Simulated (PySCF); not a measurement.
Deprotonation sites of 3,3-dimethylbutyraldehyde

System: `CC(C)(C)CC=O` (C6H12O). Coordinates in Å; atoms count from 1 in this order:
```
C    -1.5944   -0.6316    0.5596
C    -0.3383    0.0385   -0.0056
C    -0.2693    1.4833    0.4989
C    -0.4037    0.0182   -1.5359
C     0.8756   -0.7593    0.4895
C     2.2561   -0.3273    0.0883
O     2.5458    0.6114   -0.6077
H    -1.6817   -1.6758    0.2180
H    -1.5876   -0.6357    1.6617
H    -2.4999   -0.0963    0.2331
H    -0.2172    1.5168    1.5996
H    -1.1702    2.0384    0.1930
H     0.6078    2.0074    0.0950
H     0.4728    0.5087   -1.9813
H    -1.3052    0.5450   -1.8866
H    -0.4542   -1.0150   -1.9173
H     0.8855   -0.8035    1.5964
H     0.7935   -1.8210    0.1837
H     3.0668   -0.9812    0.5074
```

Level of theory: ωB97X-D3(BJ)/ma-def2-TZVP single points in PySCF, grid level 2; every species was optimised with PBE0-D3(BJ)/ma-def2-SVP. Thermal corrections: GFN2-xTB frequencies, unscaled, ideal gas at 298.15 K and 1 bar, quasi-RRHO entropy. These were taken at the GFN2-xTB minima.

```
                                    site           product  ΔH(acid) / kJ/mol  ΔG(acid) / kJ/mol  gas share  above best in chloroform / kJ/mol
C5 (carbon α to the carbonyl-type group)  CC(C)(C)[CH-]C=O               1529               1498   > 99.9 %                                0.0
               C6 (carbonyl-type carbon)   CC(C)(C)C[C-]=O               1660               1627    < 0.1 %                              118.4
```

ΔH and ΔG refer to AH → A⁻ + H⁺ in the gas phase. Shares are Boltzmann weights among the listed products; an error of 10 kJ/mol changes a ratio about 56-fold. Sites whose products fell apart, merged with another or lost in a GFN2-xTB screen aren't listed. Values in solvent are IEF-PCM free energies relative to the most favourable product.

Among these, C5 (carbon α to the carbonyl-type group) wins by 129 kJ/mol in gas-phase free energy over C6.

In chloroform the product from C5 is solvated 172 kJ/mol more strongly than the parent (electrostatics only).

Vertical detachment energies of the anions: `CC(C)(C)C[C-]=O` 0.65 eV.

Measured values (NIST Chemistry WebBook, evaluated or the median of agreeing entries): deprotonation enthalpy (ΔH) 1509 kJ/mol (computed 1529, difference 20); gas-phase acidity (ΔG) 1482 kJ/mol (computed 1498, difference 16). These are compared with the most favourable site that keeps the skeleton.

Known limits: C1 is not listed: the run failed or kept an imaginary mode, or the ion rearranged or equalled another.

Time and hardware: the PySCF run behind this (19 atoms in its input) took 5.3 min of wall time on one thread of Intel Xeon Gold 6455B, with a peak memory of 1.6 GiB. The host was shared, so the time is rough.
